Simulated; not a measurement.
The radium ion Ra2+, 86 electrons, occupied as [Hg] 7s(up 0.5, down 0.5) 6p(up 3, down 2) (fractional occupations, a model configuration).

Calculated with a radial shooting solver on a logarithmic mesh with Libxc functionals: scalar-relativistic Kohn-Sham, r2SCAN, spin-polarised, spherical densities, finite nucleus; meta-GGA in the generalised Kohn-Sham scheme; Fermi nuclear charge, rms radius 5.7211 fm.

Energy parts (eV):
part                       energy
total                  -679325.04
kinetic                 784577.95
electron-nucleus      -1706374.82
Hartree                 254340.34
exchange-correlation    -11868.50

Orbitals (lengths in bohr, moments of r in powers of bohr; r(max) is where P^2 peaks):
| orbital | occ. | eigenvalue (eV) | <r^4> | <r^2> | r(max) |
|---|---|---|---|---|---|
| 1s up | 1 | -104259.2 | 2.477e-07 | 0.0002964 | 0.008783 |
| 1s down | 1 | -104259.2 | 2.477e-07 | 0.0002964 | 0.008783 |
| 2s up | 1 | -19209.61 | 0.00003463 | 0.004452 | 0.05164 |
| 2s down | 1 | -19209.60 | 0.00003463 | 0.004452 | 0.05164 |
| 2p up | 3 | -16192.80 | 0.00003028 | 0.003897 | 0.04363 |
| 2p down | 3 | -16192.77 | 0.00003028 | 0.003897 | 0.04363 |
| 3s up | 1 | -4791.849 | 0.001225 | 0.02849 | 0.1458 |
| 3s down | 1 | -4791.832 | 0.001225 | 0.02849 | 0.1458 |
| 3p up | 3 | -3941.002 | 0.001420 | 0.03010 | 0.1475 |
| 3p down | 3 | -3940.979 | 0.001420 | 0.03010 | 0.1475 |
| 3d up | 5 | -3148.506 | 0.001095 | 0.02503 | 0.1205 |
| 3d down | 5 | -3148.481 | 0.001095 | 0.02503 | 0.1205 |
| 4s up | 1 | -1196.793 | 0.02545 | 0.1333 | 0.3259 |
| 4s down | 1 | -1196.747 | 0.02545 | 0.1333 | 0.3259 |
| 4p up | 3 | -917.3021 | 0.03471 | 0.1540 | 0.3460 |
| 4p down | 3 | -917.2560 | 0.03470 | 0.1540 | 0.3460 |
| 4d up | 5 | -616.7442 | 0.04476 | 0.1698 | 0.3501 |
| 4d down | 5 | -616.6914 | 0.04475 | 0.1698 | 0.3501 |
| 4f up | 7 | -292.4694 | 0.05773 | 0.1773 | 0.3087 |
| 4f down | 7 | -292.4111 | 0.05771 | 0.1773 | 0.3087 |
| 5s up | 1 | -263.4157 | 0.5103 | 0.6013 | 0.6897 |
| 5s down | 1 | -263.2867 | 0.5107 | 0.6016 | 0.6898 |
| 5p up | 3 | -180.0481 | 0.8475 | 0.7662 | 0.7650 |
| 5p down | 3 | -179.9632 | 0.8461 | 0.7660 | 0.7652 |
| 5d up | 5 | -87.6363 | 1.974 | 1.128 | 0.8797 |
| 5d down | 5 | -87.4980 | 1.947 | 1.122 | 0.8797 |
| 6s up | 1 | -52.3496 | 13.66 | 3.087 | 1.518 |
| 6s down | 1 | -51.3699 | 13.52 | 3.066 | 1.513 |
| 6p up | 3 | -32.8638 | 30.44 | 4.548 | 1.806 |
| 6p down | 2 | -31.7927 | 31.32 | 4.590 | 1.803 |
| 7s up | 0.5 | -13.9882 | 384.0 | 16.56 | 3.596 |
| 7s down | 0.5 | -13.9531 | 393.3 | 16.80 | 3.616 |

The highest occupied level is 7s down at -13.953 eV. The electron density at the nucleus is 4.846e+06 e/bohr^3 (large components only). The density falls to 0.001 e/bohr^3 at r = 4.64 bohr. Summed over all electrons, <r^2> = 68.60 bohr^2, which gives a Langevin (diamagnetic) susceptibility term of -54.3 x 10^-6 cm^3/mol. Spin moment in Bohr magnetons: 1. The spin density at the nucleus is -6.87 e/bohr^3 (1s -1.35, 2s 0.64, 3s 0.92, 4s 0.90, 5s 3.49, 6s -15.49, 7s 4.01).

The run behind this needed 0.3 s of wall time on one thread (processor not recorded).
